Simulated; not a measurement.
Problem. Cm61+, configuration [Ar] 3d10 4s2 4p5 (the NIST ground configuration). Calculated with a radial shooting solver on a logarithmic mesh with Libxc functionals: scalar-relativistic Kohn-Sham, PBEsol, spin-polarised, spherical densities, finite nucleus; open shells are filled with parallel spins first (spin-orbit coupling, left out, can overturn this in heavy ions); Fermi nuclear charge, rms radius 5.8153 fm. Some entries of the table are withheld. Estimate them.

orbital,occ.,eigenvalue (hartree),<r> (bohr),<r^2> (bohr^2)
1s up,1,-4862.623,0.01281,0.0002318
1s down,1,-4862.563,0.01281,0.0002318
2s up,1,-1032.463,0.05366,0.003434
2s down,1,-1032.428,0.05366,0.003434
2p up,3,-869.4273,0.05057,0.003137
2p down,3,-869.3783,0.05057,0.003137
3s up,1,-357.9557,0.1368,0.02142
3s down,1,-357.9077,0.1368,0.02142
3p up,3,-312.6303,0.1411,0.02308
3p down,3,-312.5765,0.1411,0.02307
3d up,5,-277.2302,0.1279,0.01902
3d down,5,-277.1799,0.1279,0.01902
4s up,1,-172.3173,0.2721,0.08334
4s down,1,-172.1098,0.2721,0.08334
4p up,3,(1),0.2857,0.09246
4p down,2,(2),0.2857,0.09248

Solution. 
(1) 4p up eigenvalue (hartree): -155.4753
(2) 4p down eigenvalue (hartree): -155.2664

Run time: the calculation behind this took 0.18 s on one thread (processor not recorded).
